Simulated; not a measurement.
`C[SiH2]O[SiH2]N` + NH₃ → `N[SiH2]O[SiH2]N` + CH₄  (ligand exchange at the Si–C bond)

Gas-phase electronic energies from the program, PBE0-D4/def2-TZVP geometries. CBS: MP2 limit from def2 TZ/QZ plus the TZ coupled-cluster correction, frozen cores. This one scheme is used for every species. Functionals use def2-TZVPP. Each species was taken in one conformer, which may not be the lowest.

`C[SiH2]O[SiH2]N`:

Z-matrix (Å, degrees):
```
C
Si 1 1.857
H 1 1.092 2 110.9
H 1 1.093 2 110.5 3 -120.0
H 1 1.093 2 110.8 3 120.2
O 2 1.638 1 109.2 3 -60.8
H 2 1.490 1 110.3 3 179.0
H 2 1.492 1 110.4 3 59.8
Si 6 1.639 2 142.6 1 162.2
N 9 1.705 6 116.0 2 44.5
H 9 1.484 6 108.2 2 -74.9
H 9 1.481 6 105.5 2 164.4
H 10 1.006 9 121.7 6 -83.4
H 10 1.006 9 122.3 6 72.0
```

NH₃:

```xyz
4

N    -0.098    0.027   -0.263
H     0.210   -0.918   -0.072
H     0.692    0.637   -0.092
H    -0.804    0.254    0.426
```

`N[SiH2]O[SiH2]N`:

```xyz
13

N    -1.404   -2.095    1.107
Si    0.140   -1.563    0.619
O     0.177   -0.041    0.023
Si    0.956    1.224   -0.658
N    -0.046    2.544   -1.054
H    -1.823   -1.761    1.959
H    -2.103   -2.353    0.431
H     0.605   -2.485   -0.447
H     1.017   -1.608    1.815
H     1.582    0.754   -1.919
H     1.965    1.717    0.314
H    -0.403    3.159   -0.341
H    -0.663    2.508   -1.849
```

CH₄:

```xyz
5

C     0.000    0.000    0.000
H     0.888    0.462    0.431
H     0.126   -0.094   -1.078
H    -0.871    0.620    0.211
H    -0.143   -0.988    0.436
```

Problem. Is it downhill or uphill in electronic energy at CCSD(T)/CBS, and by how much? (Best estimate.)

Solution. Computed: Downhill: ΔE = -15.2 kcal/mol.

Problem. What do these levels give: PBE-D4, ωB97X-V, PBE0, SCS-MP2/def2-TZVPP, CCSD(T)/def2-TZVPP, SCS-MP2/def2-QZVPP? (An estimate is asked.)

Solution. The program gave: PBE-D4 -13.9, ωB97X-V -15.2, PBE0 -14.7, SCS-MP2/def2-TZVPP -16.0, CCSD(T)/def2-TZVPP -15.2, SCS-MP2/def2-QZVPP -16.0 kcal/mol.

Largest T1 diagnostic among the species: 0.011.

In def2-TZVPP, CCSD(T) changes the Hartree–Fock value by +2.4 kcal/mol (the triples alone add +0.3 kcal/mol) and MP2 changes it by +1.9 kcal/mol.

Wall times of runs on species here (4 to 14 atoms): PBE0-D4/def2-TZVPP single point (4 runs), 0.25 to 9.5 s each on 2 to 4 threads; PBE0-D4/def2-TZVP vibrational analysis (2 runs), 1.7 to 7.5 s each on 2 threads; CCSD(T)/def2-TZVPP single point (4 runs), 0.55 s to 12 min each on 2 to 4 threads, plus one NVIDIA H100 GPU for one of the runs; PBE0-D4/def2-TZVP relaxation (4 runs), 0.85 s to 2.2 min each on 2 to 4 threads, plus one NVIDIA H100 GPU for one of the runs. They ran on AMD EPYC 7R13 or Arm Neoverse V2 (where recorded). Some hosts and some GPUs were shared, so the times are rough. The program was a development build.
